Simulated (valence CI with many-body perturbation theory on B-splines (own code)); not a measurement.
**Isoelectronic trend, 5 electrons, Hs103+ to Og113+**

Level of theory: relativistic CI+MBPT: three valence electrons over a frozen Dirac-Fock core [He], a basis of 11 s, 11 p, 9 d, 7 f, 5 g, 2 h, 1 i functions for each j, with the one-electron correlation potential Σ1, the two-electron term Σ2, the three-electron term Σ3, Breit, model QED; selected CI, second order for the rest (own B-spline code, finite nucleus). Basis and details of the method differ along the sequence, and some ions are missing.

Excitation energies in eV above the lowest level of each ion. Labels name the leading LS component, so a column can jump where levels mix; a blank means that no level of the computed list carries the label, and where several do, the lowest of them is shown. The ionisation energies from NIST are mostly theoretical or semi-empirical. By estimate, excited configurations hold to about 0.1 % in light ions and 0.5 % in heavy ones, terms of the ground configuration to 0.5 to 2 %, and small fine-structure intervals to 10 cm⁻¹ or more; near the neutral end and where shells cross, configurations can be misplaced by 0.1 to 0.6 eV.

```json
{"Ion": "Hs103+", "Lowest level": "2s²2p ²P°_1/2", "IE (eV)": "48095", "IE, NIST (eV)": "48100 ± 500", "2s2p² ⁴P_1/2": "514.7", "2s2p² ⁴P_3/2": "9687", "2s2p² ²D_5/2": "9725", "2s2p² ²P_1/2": "9872", "2s2p² ²S_1/2": "19250", "2p³ ²D°_5/2": "19650", "2s²3s ²S_1/2": "27840"}
{"Ion": "Mt104+", "Lowest level": "2s²2p ²P°_1/2", "IE (eV)": "49351", "IE, NIST (eV)": "49400 ± 600", "2s2p² ⁴P_1/2": "514.0", "2s2p² ⁴P_3/2": "10170", "2s2p² ²D_5/2": "10200", "2s2p² ²P_1/2": "10350", "2s2p² ²S_1/2": "20220", "2p³ ²D°_5/2": "20610", "2s²3s ²S_1/2": "28600"}
{"Ion": "Ds105+", "Lowest level": "2s²2p ²P°_1/2", "IE (eV)": "50641", "IE, NIST (eV)": "50700 ± 600", "2s2p² ⁴P_1/2": "512.1", "2s2p² ⁴P_3/2": "10670", "2s2p² ²D_5/2": "10710", "2s2p² ²P_1/2": "10860", "2s2p² ²S_1/2": "21240", "2p³ ²D°_5/2": "21620", "2s²3s ²S_1/2": "29390"}
{"Ion": "Rg106+", "Lowest level": "2s²2p ²P°_1/2", "IE (eV)": "51966", "IE, NIST (eV)": "", "2s2p² ⁴P_1/2": "509.8", "2s2p² ⁴P_3/2": "11200", "2s2p² ²D_5/2": "11240", "2s2p² ²P_1/2": "11390", "2s2p² ²S_1/2": "22320", "2p³ ²D°_5/2": "22690", "2s²3s ²S_1/2": "30200"}
{"Ion": "Cn107+", "Lowest level": "2s²2p ²P°_1/2", "IE (eV)": "53328", "IE, NIST (eV)": "", "2s2p² ⁴P_1/2": "504.2", "2s2p² ⁴P_3/2": "11760", "2s2p² ²D_5/2": "11790", "2s2p² ²P_1/2": "11950", "2s2p² ²S_1/2": "23450", "2p³ ²D°_5/2": "23800", "2s²3s ²S_1/2": "31030"}
{"Ion": "Fl109+", "Lowest level": "2s²2p ²P°_1/2", "IE (eV)": "56170", "IE, NIST (eV)": "", "2s2p² ⁴P_1/2": "484.5", "2s2p² ⁴P_3/2": "12950", "2s2p² ²D_5/2": "12980", "2s2p² ²P_1/2": "13150", "2s2p² ²S_1/2": "25880", "2p³ ²D°_5/2": "26200", "2s²3s ²S_1/2": "32780"}
{"Ion": "Mc110+", "Lowest level": "2s²2p ²P°_1/2", "IE (eV)": "57654", "IE, NIST (eV)": "", "2s2p² ⁴P_1/2": "470.4", "2s2p² ⁴P_3/2": "13600", "2s2p² ²D_5/2": "13630", "2s2p² ²P_1/2": "13800", "2s2p² ²S_1/2": "27190", "2p³ ²D°_5/2": "27490", "2s²3s ²S_1/2": "33700"}
{"Ion": "Lv111+", "Lowest level": "2s²2p ²P°_1/2", "IE (eV)": "59182", "IE, NIST (eV)": "", "2s2p² ⁴P_1/2": "450.5", "2s2p² ⁴P_3/2": "14270", "2s2p² ²D_5/2": "14300", "2s2p² ²P_1/2": "14470", "2s2p² ²S_1/2": "28570", "2p³ ²D°_5/2": "28840", "2s²3s ²S_1/2": "34650"}
{"Ion": "Ts112+", "Lowest level": "2s²2p ²P°_1/2", "IE (eV)": "60758", "IE, NIST (eV)": "", "2s2p² ⁴P_1/2": "426.6", "2s2p² ⁴P_3/2": "14980", "2s2p² ²D_5/2": "15000", "2s2p² ²P_1/2": "15180", "2s2p² ²S_1/2": "30020", "2p³ ²D°_5/2": "30260", "2s²3s ²S_1/2": "35630"}
{"Ion": "Og113+", "Lowest level": "2s²2p ²P°_1/2", "IE (eV)": "62383", "IE, NIST (eV)": "", "2s2p² ⁴P_1/2": "396.7", "2s2p² ⁴P_3/2": "15720", "2s2p² ²D_5/2": "15750", "2s2p² ²P_1/2": "15930", "2s2p² ²S_1/2": "31550", "2p³ ²D°_5/2": "31750", "2s²3s ²S_1/2": "36640"}
```

Problem. Does the computed ground configuration or its J change in this range?

Solution. No, it stays 2s²2p with J = 1/2; its leading component is 100 % ²P° at the start and 100 % ²P° at the end, where the leading jj configuration holds 100 %.

Shares of the ionisation energy in eV, for some of the ions:

```json
{"Ion": "Hs103+", "Σ1": "1.17", "Σ2": "-0.142", "Σ3": "-0.200", "Breit": "-142", "QED": "-20.5"}
{"Ion": "Ds105+", "Σ1": "1.26", "Σ2": "-0.147", "Σ3": "-0.219", "Breit": "-154", "QED": "-23.9"}
{"Ion": "Cn107+", "Σ1": "1.34", "Σ2": "-0.151", "Σ3": "-0.242", "Breit": "-167", "QED": "-27.9"}
{"Ion": "Mc110+", "Σ1": "1.48", "Σ2": "-0.156", "Σ3": "-0.283", "Breit": "-189", "QED": "-35.5"}
{"Ion": "Ts112+", "Σ1": "1.60", "Σ2": "-0.159", "Σ3": "-0.315", "Breit": "-204", "QED": "-42.3"}
```

Time and hardware: 10 timed runs behind this needed 92 s to 3.2 min of wall time each (median 1.9 min), on one thread of various Arm Neoverse and Intel Xeon processors. The hosts were shared with other jobs.
